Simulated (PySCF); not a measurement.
A PySCF script (with the pyscf-properties extension) for the NMR shieldings of C3H10AsBO, on a GFN2-xTB geometry:

```python
import basis_set_exchange as bse
import numpy as np
from pyscf import gto, dft
from pyscf.prop import nmr

atoms = """
C     2.280022    0.838140    0.384987
C     1.959341   -0.027663   -0.561375
C     0.599842   -0.184009   -1.128157
As   -0.288401   -1.833889   -0.461109
B    -2.714954    1.101136    0.819163
O    -2.334809   -0.114618    0.443621
H     3.276810    0.902480    0.787741
H     1.553298    1.525250    0.788256
H     2.710203   -0.709459   -0.947318
H     0.639989   -0.263559   -2.219623
H    -0.039234    0.659868   -0.864984
H     0.931877   -2.704989   -0.670048
H     0.124888   -1.640696    0.964760
H    -3.804845    1.324126    1.209169
H    -1.908878    1.947608    0.741102
H    -2.992748   -0.810782    0.504853
"""
names = dict.fromkeys(["C", "As", "B", "O", "H"], "pcSseg-1")
basis = {el: gto.basis.parse(bse.get_basis(n, elements=[el], fmt="nwchem")) for el, n in names.items()}
mol = gto.M(atom=atoms, basis=basis, charge=0, verbose=0)
mf = dft.RKS(mol, xc="PBE0")
mf.grids.level = 2
mf.grids.alignment = dft.numint.BLKSIZE   # the property module wants whole blocks of grid points
mf.conv_tol = 1e-9
mf.kernel()

calc = nmr.RKS(mf)   # GIAO
C = mf.mo_coeff
Co = C[:, mf.mo_occ > 0]
resp = mf.gen_response(singlet=True, hermi=2)
def vind(x):   # induced exchange potential for any number of trial vectors
    d = np.einsum("pi,xij,qj->xpq", C, 2 * x.reshape(-1, C.shape[1], Co.shape[1]), Co, optimize=True)
    return np.einsum("xpq,pi,qj->xij", resp(d - d.transpose(0, 2, 1)), C, Co, optimize=True).ravel()
mo1, _ = nmr.rhf.solve_mo1(calc, with_cphf=vind)
sigma = calc.kernel(mo1)
for i, s in enumerate(sigma):   # ppm
    w = np.linalg.eigvalsh((s + s.T) / 2)
    print("%2d %-2s iso %8.1f  s11 %8.1f  s22 %8.1f  s33 %8.1f" % (i, mol.atom_pure_symbol(i), w.mean(), *w))
```

Task: What does it print?

Result: 
```
 0 C  iso     70.7  s11    -36.1  s22     90.8  s33    157.3
 1 C  iso     35.2  s11    -93.2  s22     44.7  s33    154.2
 2 C  iso    158.9  s11    146.2  s22    153.5  s33    176.8
 3 As iso   1587.9  s11   1329.2  s22   1550.2  s33   1884.3
 4 B  iso     53.6  s11     13.6  s22     40.3  s33    107.0
 5 O  iso    106.8  s11    -88.7  s22    116.1  s33    292.9
 6 H  iso     26.7  s11     23.9  s22     25.4  s33     30.7
 7 H  iso     26.4  s11     23.2  s22     25.2  s33     30.9
 8 H  iso     25.3  s11     22.3  s22     24.7  s33     28.8
 9 H  iso     29.6  s11     25.1  s22     27.5  s33     36.3
10 H  iso     29.1  s11     24.5  s22     28.6  s33     34.4
11 H  iso     28.5  s11     22.0  s22     24.5  s33     38.8
12 H  iso     28.9  s11     23.5  s22     24.7  s33     38.4
13 H  iso     26.3  s11     25.5  s22     25.9  s33     27.7
14 H  iso     26.5  s11     25.1  s22     25.6  s33     28.9
15 H  iso     24.9  s11     21.0  s22     25.1  s33     28.6
```

These numbers come from an equivalent density-fitted implementation of the same equations, which agrees with the script to about 0.01 ppm for H and up to a few tenths of a ppm for heavy atoms, so last digits may differ.

Relativistic effects, spin–orbit coupling among them, are left out; they matter for As and for the light atoms bonded to it.

Size and cost of the density-fitted run: 176 basis functions, 12 s wall time on 1 thread of an AMD EPYC 9R45 96-Core, shared host; peak memory 0.87 GiB.
